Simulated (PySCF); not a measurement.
Isomers of C6H8O2Si, mass 140.029 u with the commonest isotopes. Method: PBE0/pcSseg-1 in PySCF (dipole) on a GFN2-xTB geometry, gas phase. One conformer each, none proved a minimum here; rigid rotors.

Question: Order these by rotational constant B, largest first.
A. `[CH2:1]=[C:2]([C:3]#[C:4][SiH2:5][CH3:6])[C:7](=[O:8])[OH:9]` with C1–C2–C7–O8 0°, C2–C7–O9–H 180°
B. `[CH2:1]=[CH:2][C@H:3]1[CH2:4][C:5](=[O:6])[SiH2:7][C:8]1=[O:9]` with C1–C2–C3–C4 -27°, C2–C3–C4–C5 78°, C3–C4–C5–O6 -154°, C4–C5–Si7–C8 -9°, C5–Si7–C8–O9 171°
C. `[O:1]=[CH:2][CH2:3][C:4]1=[CH:5][SiH2:6][CH:7]=[CH:8][O:9]1` with O1–C2–C3–C4 -121°, C2–C3–C4–C5 103°
D. `[CH3:1][SiH2:2][CH:3]1[C:4](=[O:5])[CH:6]=[CH:7][C:8]1=[O:9]` with C1–Si2–C3–C4 65°, Si2–C3–C4–O5 -76°, C3–C4–C6–C7 8°, C6–C7–C8–O9 173°, Si2–C3–C8–C7 -105°

Answer: B (1394 MHz), D (1273 MHz), C (818.1 MHz), A (591.7 MHz).

Question: Order these by rotational constant A, largest first.
A. `[CH3:1][SiH2:2][CH:3]1[C:4](=[O:5])[CH:6]=[CH:7][C:8]1=[O:9]` with C1–Si2–C3–C4 65°, Si2–C3–C4–O5 -76°, C3–C4–C6–C7 8°, C6–C7–C8–O9 173°, Si2–C3–C8–C7 -105°
B. `[CH2:1]=[CH:2][C@H:3]1[CH2:4][C:5](=[O:6])[SiH2:7][C:8]1=[O:9]` with C1–C2–C3–C4 -27°, C2–C3–C4–C5 78°, C3–C4–C5–O6 -154°, C4–C5–Si7–C8 -9°, C5–Si7–C8–O9 171°
C. `[O:1]=[CH:2][CH2:3][C:4]1=[CH:5][SiH2:6][CH:7]=[CH:8][O:9]1` with O1–C2–C3–C4 -121°, C2–C3–C4–C5 103°

Answer: C (2893 MHz), A (1921 MHz), B (1792 MHz).

Question: Order these by dipole moment, smallest first.
A. `[CH2:1]=[C:2]([C:3]#[C:4][SiH2:5][CH3:6])[C:7](=[O:8])[OH:9]` with C1–C2–C7–O8 0°, C2–C7–O9–H 180°
B. `[CH2:1]=[CH:2][C@H:3]1[CH2:4][C:5](=[O:6])[SiH2:7][C:8]1=[O:9]` with C1–C2–C3–C4 -27°, C2–C3–C4–C5 78°, C3–C4–C5–O6 -154°, C4–C5–Si7–C8 -9°, C5–Si7–C8–O9 171°
C. `[CH3:1][SiH2:2][CH:3]1[C:4](=[O:5])[CH:6]=[CH:7][C:8]1=[O:9]` with C1–Si2–C3–C4 65°, Si2–C3–C4–O5 -76°, C3–C4–C6–C7 8°, C6–C7–C8–O9 173°, Si2–C3–C8–C7 -105°
D. `[O:1]=[CH:2][CH2:3][C:4]1=[CH:5][SiH2:6][CH:7]=[CH:8][O:9]1` with O1–C2–C3–C4 -121°, C2–C3–C4–C5 103°

Answer: B (1.01 D), A (1.40 D), C (1.60 D), D (2.65 D).

| SMILES | point group | Ia (u·Å²) | Ib (u·Å²) | Ic (u·Å²) | κ | μa (D) | μb (D) | μc (D) |
| --- | --- | --- | --- | --- | --- | --- | --- | --- |
| C=C[C@H]1CC(=O)[SiH2]C1=O | C1 | 281.95 | 362.51 | 490.76 | -0.04 | 0.35 | 0.88 | 0.35 |
| O=CCC1=C[SiH2]C=CO1 | C1 | 174.72 | 617.77 | 717.86 | -0.90 | 1.85 | 1.53 | 1.13 |
| C=C(C#C[SiH2]C)C(=O)O | Cs | 174.14 | 854.11 | 1019.25 | -0.92 | 1.35 | 0.38 | 0.00 |
| C[SiH2]C1C(=O)C=CC1=O | C1 | 263.09 | 396.92 | 580.75 | -0.23 | 0.30 | 0.40 | 1.52 |

Time and hardware: 4 timed runs behind this (PBE0/pcSseg-1 NMR shielding; inputs of 17 atoms) took 28 s to 2 min of wall time each, on one thread of various AMD EPYC, Arm Neoverse and Intel Xeon processors. The hosts were shared with other jobs, which can slow a run.
